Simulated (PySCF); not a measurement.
Species: Mo(CO)6, C6MoO6 (singlet state).
Structure used (PBE0-D3(BJ)/def2-SVP), in Å, numbered top down from 1:
```xyz
13
C6MoO6 angstrom
Mo     0.0035   -0.0040    0.0018
C     -0.0179   -0.0152    2.0545
O     -0.0327   -0.0209    3.1956
C      0.0210    0.0091   -2.0508
O      0.0292    0.0176   -3.1920
C      2.0564   -0.0008    0.0206
O      3.1977    0.0005    0.0309
C     -2.0489   -0.0088   -0.0194
O     -3.1901   -0.0126   -0.0330
C      0.0004    2.0486    0.0135
O     -0.0026    3.1898    0.0205
C      0.0065   -2.0571   -0.0079
O      0.0080   -3.1982   -0.0122
```

Theory: PBE0-D3(BJ)/def2-SVP geometry optimisation, gas phase, def2 core potentials past Kr in PySCF.

Q: Which atoms are bound to Mo1, and at what distances?

A: 6 atoms: C8 2.053 Å, C10 2.053 Å, C4 2.053 Å, C2 2.053 Å, C6 2.053 Å, C12 2.053 Å. The nearest atom not counted as bound is O9, at 3.19 Å (others tie with it).

Q: List the angles at Mo1.

A: 
| angle | degrees | distance of the outer atoms (Å) |
| --- | --- | --- |
| C10–Mo1–C12 | 179.9 | 4.11 |
| C6–Mo1–C8 | 179.9 | 4.11 |
| C2–Mo1–C4 | 179.9 | 4.11 |
| C4–Mo1–C12 | 90.1 | 2.91 |
| C2–Mo1–C6 | 90.1 | 2.91 |
| C8–Mo1–C10 | 90.0 | 2.90 |
| C4–Mo1–C6 | 90.0 | 2.90 |
| C6–Mo1–C12 | 90.0 | 2.90 |
| C6–Mo1–C10 | 90.0 | 2.90 |
| C2–Mo1–C8 | 90.0 | 2.90 |
| C2–Mo1–C10 | 90.0 | 2.90 |
| C2–Mo1–C12 | 90.0 | 2.90 |
| C4–Mo1–C10 | 90.0 | 2.90 |
| C8–Mo1–C12 | 89.9 | 2.90 |
| C4–Mo1–C8 | 89.9 | 2.90 |

Q: What is the shape at Mo1?

A: Octahedral: the three widest angles are 179.9°, 179.9° and 179.9°, the others run from 89.9° to 90.1°.

Q: What are the other bond lengths?

A: C2–O3 and 5 like bonds 1.141 Å.

Q: Give some angles away from the centre.

A: Mo1–C2–O3 179.9°.

Q: What are the rotational constants (commonest isotopes, rigid rotor)?

A: A = 591.4, B = 591.2, C = 590.8 MHz: a spherical top.

Point group: Oh (every atom within 0.08 Å of its image). Charge 0, singlet. No PBE0-D3(BJ)/def2-SVP frequencies stand behind this structure, so it isn't proved a minimum.

Run time: the PBE0-D3(BJ)/def2-SVP geometry optimisation behind this (13 atoms in its input) needed 4.2 min on one thread of Intel Xeon 6975P-C, with a peak memory of 0.96 GiB. The host was shared with other jobs, which can slow a run.
